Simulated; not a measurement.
Results of a calculation; reference values are marked as such.
B4+, 1 electrons, occupied as 1s0.5 2p0.5 (fractional occupations, a model configuration).

Code: a radial shooting solver on a logarithmic mesh with Libxc functionals. Model: Dirac Kohn-Sham, exchange-only LDA, spin-unpolarised, spherical densities, finite nucleus; open shells fill j = l - 1/2 first; Fermi nuclear charge, rms radius 2.406 fm.

Energy parts (hartree):
| part | energy |
|---|---|
| total | -7.59651 |
| kinetic | 7.60174 |
| electron-nucleus | -15.41024 |
| Hartree | 0.78057 |
| exchange | -0.56860 |

Orbitals (lengths in bohr, moments of r in powers of bohr; r(max) is where P^2 peaks; r(90%) holds 90 % of the orbital's charge):
orbital  occ.  eigenvalue (hartree)  r(max)  r(90%)   <1/r>    <r^4>  small-component weight
1s1/2     0.5             -11.53812  0.1996   0.536   4.992  0.03728                3.31e-04
2s1/2       0              -2.55332   1.088    1.92   1.181    5.644                7.41e-05
2p1/2     0.5              -2.47282  0.8540    1.72   1.172    3.628                7.30e-05
2p3/2       0              -2.47197  0.8544    1.72   1.171    3.633                7.30e-05
3p1/2       0              -1.01308   2.624    4.08  0.5044    116.8                3.05e-05
3p3/2       0              -1.01284   2.624    4.08  0.5042    116.9                3.05e-05

The highest occupied level is 2p1/2 at -67.289 eV. The configuration is held as typed, so some empty levels lie below it. The density falls to 0.001 e/bohr^3 at r = 2.08 bohr.

Timing: the run behind this took 0.03 s (wall time) on one thread (processor not recorded).
